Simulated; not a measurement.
Geometry optimisation, RKS PBE/6-31G* in the program.

Input file:

```yaml
crystal:
  periodic: [false, false, false]
  atoms:
    - { symbol: Si, position_ang: [0.977429, -1.153265, 1.794109] }
    - { symbol: "N", position_ang: [-0.394539, 0.379839, -0.548293] }
    - { symbol: C, position_ang: [0.000816, 0.687878, -1.917926] }
    - { symbol: C, position_ang: [-1.552504, 1.14086, -0.093148] }
    - { symbol: H, position_ang: [1.221607, -2.100898, 2.945901] }
    - { symbol: H, position_ang: [0.923801, 0.237445, 2.340256] }
    - { symbol: O, position_ang: [2.246147, -1.294644, 0.696803] }
    - { symbol: H, position_ang: [-0.591312, -0.620588, -0.454832] }
    - { symbol: H, position_ang: [-0.308105, -1.524007, 1.22546] }
    - { symbol: H, position_ang: [0.340336, 1.73819, -1.971528] }
    - { symbol: H, position_ang: [-0.81196, 0.561863, -2.671847] }
    - { symbol: H, position_ang: [0.850115, 0.046403, -2.203509] }
    - { symbol: H, position_ang: [-1.829444, 0.815222, 0.924597] }
    - { symbol: H, position_ang: [-1.287109, 2.212176, -0.042171] }
    - { symbol: H, position_ang: [-2.450687, 1.048559, -0.748042] }
    - { symbol: H, position_ang: [2.665309, -2.175032, 0.72397] }
basis:
  gaussian: { orbitals: "6-31G*" }
hamiltonian:
  xc: pbe
relax:
  f_tol: 0.03
  max_steps: 50
```

Run as:

```bash
$ dft run input.yaml --threads 2 --pin off --max-ram 3072MiB --backend cpu --events-out ev --progress --plain --runs-dir out
```

Q: Where does it end, and by what steps?

A: It converged. After 15 steps the energy has fallen by 0.375 eV; H5 moved furthest, 1.14 Å.

```json
{"step": "0", "energy less start (eV)": "0.0000", "largest force component (eV/Å)": "0.862", "accepted": "yes"}
{"step": "1", "energy less start (eV)": "-0.0574", "largest force component (eV/Å)": "0.247", "accepted": "yes"}
{"step": "2", "energy less start (eV)": "-0.0687", "largest force component (eV/Å)": "0.141", "accepted": "yes"}
{"step": "3", "energy less start (eV)": "-0.0851", "largest force component (eV/Å)": "0.370", "accepted": "yes"}
{"step": "4", "energy less start (eV)": "-0.1095", "largest force component (eV/Å)": "0.384", "accepted": "yes"}
{"step": "5", "energy less start (eV)": "-0.1624", "largest force component (eV/Å)": "0.477", "accepted": "yes"}
{"step": "6", "energy less start (eV)": "-0.2378", "largest force component (eV/Å)": "0.597", "accepted": "yes"}
{"step": "7", "energy less start (eV)": "-0.3086", "largest force component (eV/Å)": "0.431", "accepted": "yes"}
{"step": "8", "energy less start (eV)": "-0.2914", "largest force component (eV/Å)": "0.489", "accepted": "no"}
{"step": "9", "energy less start (eV)": "-0.3360", "largest force component (eV/Å)": "0.091", "accepted": "yes"}
{"step": "10", "energy less start (eV)": "-0.3485", "largest force component (eV/Å)": "0.063", "accepted": "yes"}
{"step": "11", "energy less start (eV)": "-0.3609", "largest force component (eV/Å)": "0.128", "accepted": "yes"}
{"step": "12", "energy less start (eV)": "-0.3637", "largest force component (eV/Å)": "0.242", "accepted": "yes"}
{"step": "13", "energy less start (eV)": "-0.3695", "largest force component (eV/Å)": "0.143", "accepted": "yes"}
{"step": "14", "energy less start (eV)": "-0.3734", "largest force component (eV/Å)": "0.067", "accepted": "yes"}
{"step": "15", "energy less start (eV)": "-0.3751", "largest force component (eV/Å)": "0.029", "accepted": "yes"}
```

```xyz
16
Properties=species:S:1:pos:R:3
Si 0.798 -0.699 1.337
N -0.472 -0.024 -0.453
C 0.333 0.660 -1.480
C -1.615 0.786 -0.009
H 1.717 -1.195 2.460
H 1.077 0.785 1.391
O 1.420 -1.664 0.066
H -0.803 -0.917 -0.839
H -0.555 -1.052 1.903
H 0.813 1.538 -1.016
H -0.278 1.005 -2.337
H 1.116 -0.028 -1.828
H -2.208 0.214 0.722
H -1.228 1.690 0.492
H -2.266 1.099 -0.848
H 2.151 -2.197 0.436
```

Run time: 46 s on 2 threads of Arm Neoverse V1, on a shared host, peak memory 0.16 GiB.
